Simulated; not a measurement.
(H2Al-mu-Me)2 (C2H10Al2). Charge 0, multiplicity 1. Geometry PBE-D4/def2-SVP, basis def2-TZVP.

Cartesian coordinates in Å:
```
Al 0.2933 -1.1750 -0.4723
H 0.8638 -1.2693 -1.9611
H 0.0625 -2.4436 0.4703
C 1.6293 0.2141 0.4786
Al -0.2942 1.1735 0.4759
H -0.0654 2.4469 -0.4606
H -0.8636 1.2602 1.9656
C -1.6288 -0.2126 -0.4817
H 1.7449 0.8138 1.4118
H 2.1337 -0.7334 0.7815
H 2.2557 0.6887 -0.3015
H -1.7421 -0.8144 -1.4138
H -2.1294 0.7353 -0.7893
H -2.2596 -0.6841 0.2967
```

| run | HOMO (eV) | LUMO (eV) |
| --- | --- | --- |
| A | -10.64 | 1.64 |
| B | -10.43 | 1.25 |
| C | -6.92 | -1.14 |
| D | -8.17 | -0.17 |
| E | -10.97 | 1.80 |
| F | -9.60 | 0.69 |

LC-ωPBE has ω = 0.4 bohr⁻¹.

Question: The runs used CAM-B3LYP, LC-ωPBE, LDA (SPW92), PBE0, ωB97M-V, ωB97X-V. Estimate which is which.

Answer: A ωB97X-V (range-separated); B ωB97M-V (range-separated); C LDA (SPW92) (0 % exact exchange); D PBE0 (25 % exact exchange); E LC-ωPBE (range-separated); F CAM-B3LYP (range-separated). Exact exchange lowers occupied and raises empty levels; among semilocal functionals meta-GGAs tend to open the gap a little, and such runs are hard to tell apart. The gap grows from 5.78 eV (LDA (SPW92)) to 12.77 eV (LC-ωPBE).

Time and hardware: 6 timed runs behind this (inputs of 14 atoms) took 2.3 to 13 s of wall time each (median 6.3 s), on 4 threads of Intel Xeon at 2.5 GHz. Among them: LC-wPBE/def2-TZVP single point, 4.4 s; wB97X-V/def2-TZVP single point, 12 s; wB97M-V/def2-TZVP single point, 13 s. This isn't a like-for-like benchmark. The hosts were shared, and the program was a development build.
